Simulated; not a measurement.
Species: Ra. Configuration: [Rn] 7s2.

Calculated with a radial shooting solver on a logarithmic mesh with Libxc functionals: Dirac Kohn-Sham, Slater X-alpha with alpha = 1.015, spin-unpolarised, spherical densities, point nucleus.

Energy parts (eV):
| part | energy |
|---|---|
| total | -687038.00 |
| kinetic | 824226.63 |
| electron-nucleus | -1753990.49 |
| Hartree | 260251.11 |
| exchange | -17525.25 |

Orbitals (lengths in bohr, moments of r in powers of bohr):
\begin{tabular}{lrrr}
orbital & occ. & eigenvalue (eV) & <r^2> \\ \hline
1s1/2 & 2 & -104465.0 & 0.0002950 \\
2s1/2 & 2 & -19259.21 & 0.004368 \\
2p1/2 & 2 & -18570.50 & 0.003032 \\
2p3/2 & 4 & -15461.63 & 0.004199 \\
3s1/2 & 2 & -4803.089 & 0.02818 \\
3p1/2 & 2 & -4486.081 & 0.02539 \\
3p3/2 & 4 & -3775.705 & 0.03154 \\
3d3/2 & 4 & -3260.934 & 0.02375 \\
3d5/2 & 6 & -3112.894 & 0.02540 \\
4s1/2 & 2 & -1192.403 & 0.1317 \\
4p1/2 & 2 & -1050.155 & 0.1319 \\
4p3/2 & 4 & -868.0671 & 0.1603 \\
4d3/2 & 4 & -637.4720 & 0.1612 \\
4d5/2 & 6 & -603.3641 & 0.1705 \\
4f5/2 & 6 & -299.9103 & 0.1687 \\
4f7/2 & 8 & -291.2825 & 0.1735 \\
5s1/2 & 2 & -254.1332 & 0.5853 \\
5p1/2 & 2 & -200.4968 & 0.6436 \\
5p3/2 & 4 & -159.7500 & 0.7856 \\
5d3/2 & 4 & -81.1528 & 1.039 \\
5d5/2 & 6 & -75.2312 & 1.104 \\
6s1/2 & 2 & -39.2819 & 2.968 \\
6p1/2 & 2 & -24.5435 & 3.818 \\
6p3/2 & 4 & -18.2362 & 4.887 \\
7s1/2 & 2 & -4.2039 & 21.13 \\
\end{tabular}

The highest occupied level is 7s1/2 at -4.204 eV. Summed over all electrons, <r^2> = 97.51 bohr^2, which gives a Langevin (diamagnetic) susceptibility term of -77.2 x 10^-6 cm^3/mol. The density falls to 0.001 e/bohr^3 at r = 5.35 bohr.

Cost: the calculation behind this took 0.23 s of wall time on one thread (processor not recorded).
